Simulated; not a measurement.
An input meant for C₂H₄CuN⁺, that is Cu(NCMe)H with one electron fewer (charge 1, doublet).

```yaml
crystal:
  periodic: [false, false, false]
  atoms:
    - {symbol: Cu, position_ang: [-0.009884, 0.009517, -2.821896]}
    - {symbol: N, position_ang: [-0.010345, -0.000588, -0.930330]}
    - {symbol: C, position_ang: [-0.003327, -0.002860, 0.226275]}
    - {symbol: C, position_ang: [0.005704, -0.005766, 1.680324]}
    - {symbol: H, position_ang: [0.269755, 0.993900, 2.057686]}
    - {symbol: H, position_ang: [0.743625, -0.733295, 2.051312]}
    - {symbol: H, position_ang: [-0.989090, -0.280108, 2.063156]}
    - {symbol: H, position_ang: [0.290116, 0.009517, -2.521896]}
basis:
  gaussian: {orbitals: def2-TZVP}
total_charge: 1
magnetization: {spin_polarized: true, initial_magnetization: 1}
hamiltonian: {xc: {name: SVWN5}}
scf: {lower_state_search: full}
output: {forces: true}
```

```sh
$ dft run in.yaml --threads 4 --pin off --events-out ev --progress --plain --max-ram 3916MiB
```

It prints (some lines left out):

```
Functional definition: SVWN5
1144 factors; their error is unknown
mean field evaluation 1: about -48014.6472 eV, gradient 1.5e2 eV
mean field evaluation 2: about -47346.4708 eV, gradient 5.0e2 eV
mean field evaluation 4: about -47889.8479 eV, gradient 2.1e2 eV
mean field evaluation 8: about -48055.0227 eV, gradient 2.3e0 eV
mean field evaluation 16: about -48013.2051 eV, gradient 1.5e2 eV
mean field evaluation 32: about -48008.9582 eV, gradient 8.3e1 eV
mean field evaluation 64: about -48055.2102 eV, gradient 1.0e-1 eV
mean field evaluation 96: about -48053.0624 eV, gradient 2.2e1 eV
mean field -48055.16715354 eV, -1765.9948199305 hartree, gradient 1.9e-5 eV, S^2 0.751207; 4 other end points of the search recorded, 0 dependent functions left out
reference -48055.16719987 eV, -1765.9948216329 hartree; 26, 25 occupied and 136, 137 virtual orbitals, 1144 factors
Total energy: -48055.16719987 eV, -1765.9948216329 hartree
Atom 0 at    -0.009884     0.009517    -2.821896 Å, force  -496.650971     0.008990  -498.424874 eV/Å
Atom 1 at    -0.010345    -0.000588    -0.930330 Å, force     0.099518    -0.004456     1.020275 eV/Å
Atom 2 at    -0.003327    -0.002860     0.226275 Å, force     0.061679    -0.003563     1.085247 eV/Å
Atom 3 at     0.005704    -0.005766     1.680324 Å, force    -0.004119     0.012483    -1.202135 eV/Å
Atom 4 at     0.269755     0.993900     2.057686 Å, force     0.028527     0.122867    -0.045749 eV/Å
Atom 5 at     0.743625    -0.733295     2.051312 Å, force     0.088026    -0.094929    -0.047419 eV/Å
Atom 6 at    -0.989090    -0.280108     2.063156 Å, force    -0.122092    -0.035776    -0.043389 eV/Å
Atom 7 at     0.290116     0.009517    -2.521896 Å, force   496.499431    -0.005616   497.658044 eV/Å
Dipole moment:    -0.084155    -0.003589     0.980474 e Å
```

In this input one atom was put on top of another. The calculation finished and met its thresholds. The result belongs to that input, not to the species as meant.

The calculation behind this (8 atoms in its input) took 3.8 s of wall time on 4 threads of Arm Neoverse V2. The host was shared, so the time is rough. The program was a development build.
